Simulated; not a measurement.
Results of a calculation; reference values are marked as such.
Problem. All-electron atom: Lr VII in [Rn] 5f11 (the NIST ground configuration). Code: a radial shooting solver on a logarithmic mesh with Libxc functionals. Model: scalar-relativistic Kohn-Sham, PBE, spin-unpolarised, spherical densities, point nucleus. Some entries of the table are withheld. Estimate them.

| orbital | occ. | eigenvalue (hartree) | <r> (bohr) | <1/r> (bohr^-1) |
|---|---|---|---|---|
| 1s | 2 | -5675.490 | 0.01138 | 154.8 |
| 2s | 2 | -1113.058 | 0.04776 | 36.47 |
| 2p | 6 | -878.8434 | 0.04634 | 27.99 |
| 3s | 2 | -293.1174 | 0.1238 | 13.22 |
| 3p | 6 | -229.8176 | 0.1312 | 10.90 |
| 3d | 10 | -185.0508 | 0.1202 | 9.951 |
| 4s | 2 | -81.74580 | 0.2653 | 5.789 |
| 4p | 6 | -61.21365 | 0.2917 | 4.889 |
| 4d | 10 | -44.14875 | 0.3012 | 4.402 |
| 4f | 14 | -27.23453 | (1) | 4.061 |
| 5s | 2 | -21.58222 | 0.5336 | 2.698 |
| 5p | 6 | -14.92965 | 0.6084 | 2.267 |
| 5d | 10 | -8.96419 | 0.6957 | 1.919 |
| 6s | 2 | -5.50843 | 1.125 | 1.192 |
| 6p | 6 | -3.79976 | 1.369 | 0.9496 |
| 5f | 11 | -3.45339 | 0.9024 | 1.442 |
| 6d | 0 | (2) | 1.792 | 0.7076 |
| 7s | 0 | -2.13826 | 2.324 | 0.5555 |

Solution. 
(1) 4f <r> (bohr): 0.2896
(2) 6d eigenvalue (hartree): -2.32227

Run time: the run behind this took 0.2 s of wall time on one thread (processor not recorded).
